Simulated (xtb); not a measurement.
xtb was given this input:
```
$ xtb mol.xyz --gfn 2 --chrg -1 --uhf 1 --alpb benzene --json

# file mol.xyz
4

Sb     0.00190000    -0.00510000     0.74390000
H     -0.87650000    -1.04080000    -0.25290000
H     -0.46500000     1.28180000    -0.23730000
H      1.33960000    -0.23590000    -0.25370000
```

Q: What does this run give for the partial charges in atom order, total energy?

A: 
```yaml
partial_charges_in_atom_order: Sb1 -0.19, H2 -0.27, H3 -0.27, H4 -0.27
total_energy: -3.8625 Eh
```

These values are for the SbH₃ radical anion at the fixed geometry given, which isn't a minimum (gradient norm 0.10 Eh/bohr). The extra electron is spread by smearing over two nearly degenerate orbitals (occupations 0.53 and 0.47), so this isn't a single pure doublet configuration.
